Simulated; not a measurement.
Reactions of ClH$_{3}$SeSn (`[Cl][SnH2][SeH]`).

Calculated with an electronic-structure code (gas phase, PBE0-D4/def2-TZVP geometries, no zero-point term in ΔE). CCSD(T)/CBS adds triple-zeta CCSD(T) − MP2 to the extrapolated MP2 energy (def2 sets, frozen cores). This one scheme is used for every species. Functionals use def2-TZVPP. Elements past krypton have def2 core potentials. For Ga, I, Se, Sn outer-core shells are correlated without core-valence functions, which leaves a few kJ/mol of doubt a bond. Scalar relativity is left out up to krypton. One conformer a species, not always the lowest.

```csv
reaction,ωB97X-V (kcal/mol),CCSD(T)/CBS(def2) (kcal/mol)
`[Cl][SnH2][SeH]` + `FC[SiH3]` → `FC([SiH3])[SeH]` + `[Cl][SnH3]`,26.7,28.5
`[Cl][SnH2][SeH]` + `[CH3][GaH][F]` → `[CH3][Ga]([F])[SeH]` + `[Cl][SnH3]`,-7.2,-6.3
`[Cl][SnH2][SeH]` + CH₃SH → `C[S][SnH2][Cl]` + H₂Se,4.0,4.2
`[Cl][SnH2][SeH]` + HCl → `[Cl][SnH2][Cl]` + H₂Se,-3.3,-1.5
`[Cl][SnH2][SeH]` + CH₄ → `[CH3][SnH2][SeH]` + HCl,27.4,26.3
`[Cl][SnH2][SeH]` + HI → `[Cl][SnH2][I]` + H₂Se,-7.4,-7.6
`[Cl][SnH2][SeH]` + `C=NC[SiH3]` → `[SiH3][SnH2][Cl]` + `C=NC[SeH]`,20.4,21.1
`[Cl][SnH2][SeH]` + H₂ → H₂Se + `[Cl][SnH3]`,13.2,16.2
`[Cl][SnH2][SeH]` + H₂O → `[OH][SnH2][SeH]` + HCl,16.5,17.2
`[Cl][SnH2][SeH]` + H₂Se → `[SeH][SnH2][SeH]` + HCl,4.3,2.4
```

Largest T1 diagnostic: 0.013, for `[CH3][GaH][F]`.

Wall times of runs on species here (2 to 11 atoms): PBE0-D4/def2-TZVPP single point (22 runs), 0.05 to 6 s each on 2 to 4 threads; PBE0-D4/def2-TZVP vibrational analysis (21 runs), 0.15 s to 5.9 min each on 2 to 4 threads, plus one NVIDIA H100 GPU for one of the runs. They ran on various AMD EPYC, Arm Neoverse and Intel Xeon processors (where recorded). Some hosts and some GPUs were shared, so the times are rough. The program was a development build.
